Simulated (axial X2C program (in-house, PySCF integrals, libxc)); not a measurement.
ClCmCl: the levels of the configuration f7 s1

Calculated with an in-house all-electron X2C program for linear molecules (integrals from PySCF): two-component X2C with atomic mean-field Coulomb and Gaunt terms, basis Cl dyall-av3z, Cm dyall-v3z (cores contracted in-house). Orbitals come from Hartree–Fock averaged over the configuration Cm f7 s1; CI then distributes these electrons over the f, s shells of Cm.

Cl–Cm–Cl held linear, both bonds 2.587 Å (near the minimum of the configuration average).

Active spinors (ω > 0):

| shell | ω | ε (eV) | character |
| --- | --- | --- | --- |
| f | 5/2 | -6.08 | 100% Cm f |
| f | 3/2 | -5.90 | 100% Cm f |
| f | 1/2 | -5.72 | 98% Cm f |
| f | 7/2 | -4.88 | 100% Cm f |
| f | 5/2 | -4.74 | 100% Cm f |
| f | 3/2 | -4.58 | 99% Cm f |
| f | 1/2 | -4.43 | 98% Cm f |
| s | 1/2 | -3.59 | 47% Cm s, 33% Cm d, 12% Cl p |

Lowest levels of this model:

```tsv
Ω	energy (cm⁻¹)	g∥	configuration
4	0	15.74	100% f7 s1
3	23	11.81	100% f7 s1
2	41	7.88	100% f7 s1
1	51	3.94	100% f7 s1
0	55	0.00	100% f7 s1
3	6152	11.71	100% f7 s1
2	6237	7.81	100% f7 s1
1	6306	3.91	100% f7 s1
0	6333	0.00	100% f7 s1
```

g∥ is the magnitude of 2⟨Lz + ge Sz⟩ for the +Ω component.

Problem. From Ω and g∥ of the lowest level, whose 2⟨Lz + ge Sz⟩ is positive, find ⟨Sz⟩ and ⟨Lz⟩ (ge = 2.0023).

Solution. Ω = ⟨Lz⟩ + ⟨Sz⟩ = 4 and ⟨Lz⟩ + ge⟨Sz⟩ = 7.870, so ⟨Sz⟩ = 3.86 and ⟨Lz⟩ = 0.14.

Occupations of the active spinors in the lowest level by ω, shell by shell in order of energy: -7/2: 0.00; -5/2: 0.94 0.06; -3/2: 0.87 0.13; -1/2: 0.77 0.23 0.00; 1/2: 0.54 0.46 1.00; 3/2: 0.40 0.60; 5/2: 0.23 0.77; 7/2: 1.00. The leading determinant has weight 0.16 among 800.

This point took 9.5 s on 1 thread of Arm Neoverse V2, on a shared host.

There is no dynamic correlation: spin–orbit spacings and, for f shells, spacings inside one term are the most reliable numbers, splittings between terms come out too wide, and energies between configurations are not reliable, so the lowest level need not be the ground state of the molecule. At most 4 roots were kept for each Ω > 0 (twice that for Ω = 0) within 2.2 eV of the lowest, so higher up levels can be missing between those listed; levels with Ω > 0 are doubly degenerate and listed once, Ω = 0 levels singly. The molecule was held linear; bending was not examined.
